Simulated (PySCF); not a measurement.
Species: C₃H₁₄N₂OSi₃.
Atom-mapped SMILES: `[SiH3:1][O:2][SiH2:3][CH2:4][SiH:5]1[NH:6][CH2:7][CH2:8][NH:9]1` (hydrogens: H10, H11, H12 on Si1; H13, H14 on Si3; H15, H16 on C4; H17 on Si5; H18 on N6; H19, H20 on C7; H21, H22 on C8; H23 on N9)

The same species was optimised twice, with GFN2-xTB and with PBE0-D3(BJ)/def2-SVP (PySCF), and the same property calculations (PySCF, gas phase) were run on both structures.

| coordinate | GFN2-xTB | PBE0-D3(BJ)/def2-SVP | change |
| --- | --- | --- | --- |
| Si1–O2 (Å) | 1.616 | 1.659 | +0.043 |
| O2–Si3 (Å) | 1.627 | 1.658 | +0.031 |
| C4–Si5 (Å) | 1.896 | 1.870 | -0.026 |
| Si5–N9 (Å) | 1.722 | 1.746 | +0.024 |
| Si3–C4 (Å) | 1.888 | 1.873 | -0.015 |
| C8–N9 (Å) | 1.445 | 1.458 | +0.013 |
| N6–C7 (Å) | 1.448 | 1.453 | +0.005 |
| Si5–N6 (Å) | 1.734 | 1.735 | +0.001 |
| C7–C8 (Å) | 1.536 | 1.535 | -0.001 |
| Si1–O2–Si3 (°) | 154.4 | 143.6 | -10.8 |
| C4–Si5–N9 (°) | 120.3 | 114.8 | -5.5 |
| Si5–N6–C7 (°) | 107.1 | 110.8 | +3.7 |
| N6–C7–C8 (°) | 109.4 | 105.8 | -3.6 |
| C7–C8–N9 (°) | 105.2 | 108.1 | +2.9 |
| N6–Si5–N9 (°) | 94.7 | 92.3 | -2.4 |
| O2–Si3–C4 (°) | 109.6 | 110.5 | +0.9 |
| Si3–C4–Si5 (°) | 113.0 | 112.5 | -0.5 |
| Si1–O2–Si3–C4 (°) | -37 | -7 | +30 |
| O2–Si3–C4–Si5 (°) | -62 | -65 | -3 |
| Si3–C4–Si5–N6 (°) | 149 | 148 | -1 |

Rotational constants: A = 1455, B = 680.6, C = 518.5 MHz (GFN2-xTB) against A = 1459, B = 742.1, C = 548.1 MHz (PBE0-D3(BJ)/def2-SVP). Point groups within 0.08 Å: C1 and C1.

On the GFN2-xTB structure: HOMO (eV) -6.36 [PBE0/pcSseg-1]; LUMO (eV) 0.13 [PBE0/pcSseg-1]; dipole (D) 2.13 [PBE0/pcSseg-1]; GIAO shielding of Si1 (ppm) 394.2 [PBE0/pcSseg-1]; GIAO shielding of O2 (ppm) 321.7 [PBE0/pcSseg-1]; GIAO shielding of Si3 (ppm) 373.0 [PBE0/pcSseg-1]; GIAO shielding of C4 (ppm) 184.3 [PBE0/pcSseg-1]; GIAO shielding of Si5 (ppm) 355.2 [PBE0/pcSseg-1]; GIAO shielding of N6/N9 (mean) (ppm) 236.1 [PBE0/pcSseg-1]; GIAO shielding of C7/C8 (mean) (ppm) 138.7 [PBE0/pcSseg-1].

Q: What do these properties become on the PBE0-D3(BJ)/def2-SVP structure?

A: 
```
                                    property          level  on GFN2-xTB  on PBE0-D3(BJ)/def2-SVP  change
                                   HOMO (eV)  PBE0/pcSseg-1        -6.36                    -6.55   -0.19
                                   LUMO (eV)  PBE0/pcSseg-1         0.13                     0.53   +0.40
                                  dipole (D)  PBE0/pcSseg-1         2.13                     2.69   +0.56
energy, GFN2-xTB geometry as zero (kcal/mol)  PBE0/pcSseg-1          0.0                     -7.7    -7.7
                 GIAO shielding of Si1 (ppm)  PBE0/pcSseg-1        394.2                    392.7    -1.5
                  GIAO shielding of O2 (ppm)  PBE0/pcSseg-1        321.7                    319.3    -2.4
                 GIAO shielding of Si3 (ppm)  PBE0/pcSseg-1        373.0                    373.6    +0.6
                  GIAO shielding of C4 (ppm)  PBE0/pcSseg-1        184.3                    180.2    -4.1
                 GIAO shielding of Si5 (ppm)  PBE0/pcSseg-1        355.2                    359.2    +4.0
        GIAO shielding of N6/N9 (mean) (ppm)  PBE0/pcSseg-1        236.1                    234.6    -1.5
        GIAO shielding of C7/C8 (mean) (ppm)  PBE0/pcSseg-1        138.7                    138.1    -0.6
```

The heavy atoms differ by 0.156 Å rms after alignment. Among the bonds compared Si1–O2 changes most (+0.043 Å). Changes are differences of the printed values. Neither structure is proved a minimum here.

Wall time of the runs with 23 atoms in the input: PBE0/pcSseg-1 NMR shielding (2 runs), 64 to 67 s each; PBE0-D3(BJ)/def2-SVP geometry optimisation, 15 min. They ran on one thread (processor not recorded). The times give a sense of scale, and aren't a controlled comparison.
